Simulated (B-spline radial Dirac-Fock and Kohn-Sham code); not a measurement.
# Elastic and transport cross sections of polonium for electrons

Level of theory: relativistic (Dirac) partial waves in the static field of the Dirac-Fock atom with Furness-McCarthy exchange, without polarisation or absorption potentials; a radial B-spline solver. σ_tr1 and σ_tr2 weight the cross section with 1 − P₁ and 1 − P₂ of cos θ; "backward" is the share scattered beyond 90°.

| energy (eV) | σ (a₀²) | σ_tr1 (a₀²) | σ_tr2 (a₀²) | σ/σ_tr1 | backward (%) |
| --- | --- | --- | --- | --- | --- |
| 370 | 19.8 | 3.99 | 6.04 | 4.97 | 7.7 |
| 500 | 16.6 | 3.74 | 4.95 | 4.43 | 9.5 |
| 609 | 14.8 | 3.48 | 4.19 | 4.27 | 9.9 |
| 742 | ? | ? | ? | ? | ? |
| 752 | 13.3 | 3.13 | 3.40 | 4.25 | 9.9 |
| 815 | 12.7 | 2.98 | 3.13 | 4.28 | 9.8 |
| 865 | 12.4 | 2.86 | 2.94 | 4.32 | 9.7 |
| 1000 | 11.5 | 2.58 | 2.51 | 4.47 | 9.5 |
| 1100 | 11.0 | 2.39 | 2.27 | 4.60 | 9.3 |
| 1300 | 10.2 | 2.07 | 1.91 | 4.90 | 8.9 |
| 1500 | 9.50 | 1.82 | 1.65 | 5.23 | 8.4 |
| 1680 | 9.00 | 1.62 | 1.49 | 5.54 | 7.9 |
| 2000 | 8.27 | 1.35 | 1.27 | 6.11 | 7.2 |
| 2230 | 7.84 | 1.20 | 1.15 | 6.52 | 6.6 |
| 2340 | 7.65 | 1.14 | 1.11 | 6.72 | 6.4 |
| 2380 | 7.59 | 1.12 | 1.09 | 6.79 | 6.3 |

Question: Fill in the row for 742 eV.

Answer: σ = 13.4 a₀², σ_tr1 = 3.15 a₀², σ_tr2 = 3.45 a₀², σ/σ_tr1 = 4.24, backward 9.9 %. The ratio σ/σ_tr1 is roughly the number of elastic collisions that randomise the direction.

Values without a named source are computed, but for edge energies of neutral atoms, which are taken from tables.
